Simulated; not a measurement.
The numbers below are computed, except where a source is named.
All-electron atom: neutral antimony in [Kr] 4d8 5s2 5p5 (not the ground configuration). Level of theory: scalar-relativistic Kohn-Sham, r2SCAN, spin-polarised, spherical densities, finite nucleus; open shells are filled with parallel spins first (spin-orbit coupling, left out, can overturn this in heavy ions); meta-GGA in the generalised Kohn-Sham scheme; Fermi nuclear charge, rms radius 4.6802 fm (a radial shooting solver on a logarithmic mesh with Libxc functionals).

Local quantities along the radius. ELF = 1/(1 + alpha^2) is the electron localisation function; alpha = (tau - tau_W)/tau_unif compares the Pauli kinetic energy density with that of the uniform gas (summed over spins). tau is taken from the large components.

| r (bohr) | ELF | alpha |
|---|---|---|
| 0.002695 | 0.999 | 0.02622 |
| 0.003594 | 0.999 | 0.02940 |
| 0.004794 | 0.999 | 0.03473 |
| 0.006394 | 0.998 | 0.04378 |
| 0.008528 | 0.996 | 0.05992 |
| 0.01137 | 0.992 | 0.09102 |
| 0.01517 | 0.976 | 0.1571 |
| 0.02023 | 0.911 | 0.3119 |
| 0.02699 | 0.684 | 0.6791 |
| 0.03599 | 0.376 | 1.289 |
| 0.04801 | 0.343 | 1.383 |
| 0.06403 | 0.586 | 0.8400 |
| 0.0854 | 0.754 | 0.5717 |
| 0.1139 | 0.642 | 0.7465 |
| 0.1519 | 0.333 | 1.414 |
| 0.2026 | 0.460 | 1.084 |
| 0.2703 | 0.748 | 0.5808 |
| 0.3605 | 0.672 | 0.6989 |
| 0.4808 | 0.203 | 1.984 |
| 0.6412 | 0.520 | 0.9601 |
| 0.8552 | 0.757 | 0.5660 |
| 1.141 | 0.479 | 1.042 |
| 1.521 | 0.247 | 1.746 |
| 2.029 | 0.635 | 0.7578 |
| 2.706 | 0.792 | 0.5130 |
| 3.61 | 0.615 | 0.7913 |
| 4.814 | 0.200 | 1.998 |
| 6.421 | 0.016 | 7.809 |
| 8.564 | 0.000 | 50.76 |

On this mesh the ELF has minima near r = 0.042, 0.18, 0.48, 1.5 bohr, which separate the shells, and maxima near 0.085 (0.75), 0.31 (0.76), 0.86 (0.76), 2.7 (0.79).

Timing: the run behind this took 0.21 s of wall time on one thread (processor not recorded).
